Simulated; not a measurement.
All-electron atom: Ac67+ in [Ar] 3d3.5 4f0.5 (fractional occupations, a model configuration).

Calculated with a radial shooting solver on a logarithmic mesh with Libxc functionals: Dirac Kohn-Sham, PBEsol, spin-unpolarised, spherical densities, finite nucleus; open shells fill j = l - 1/2 first; Fermi nuclear charge, rms radius 5.6697 fm.

Energy parts (hartree):
part                       energy
total                 -20907.3479
kinetic                25975.0741
electron-nucleus      -49095.5841
Hartree                 2465.4852
exchange-correlation    -252.3230

Orbitals (lengths in bohr, moments of r in powers of bohr; <r^-3> diverges for s and p1/2; r(max) is where P^2 peaks):
orbital  occ.  eigenvalue (hartree)       <r^4>  <1/r>    r(max)  <r^-3>  small-component weight
1s1/2       2             -4110.934   2.336e-07  115.6  0.008619       -                1.18e-01
2s1/2       2             -907.4498  0.00003133  29.20   0.05093       -                2.79e-02
2p1/2       2             -883.0281  0.00001800  29.13   0.03662       -                2.79e-02
2p3/2       4             -762.3034  0.00003192  22.06   0.04509   31750                2.40e-02
3s1/2       2             -345.1343   0.0009392  11.22    0.1400       -                1.04e-02
3p1/2       2             -335.2235   0.0007792  11.13    0.1293       -                1.04e-02
3p3/2       4             -304.3953    0.001140  9.229    0.1448    8783                9.31e-03
3d3/2     3.5             -290.2980   0.0006735  9.094    0.1104    1584                9.09e-03
3d5/2       0             -283.6093   0.0007519  8.698    0.1145    1245                8.82e-03
4f5/2     0.5             -147.7319    0.007338  4.543    0.2205   149.7                4.26e-03
4f7/2       0             -146.7653    0.007604  4.482    0.2231   141.3                4.23e-03

The highest occupied level is 4f5/2 at -4020.0 eV. The configuration is held as typed, so some empty levels lie below it. The electron density at the nucleus is 4.808e+06 e/bohr^3.

Timing: the calculation behind this took 0.07 s of wall time on one thread (processor not recorded).
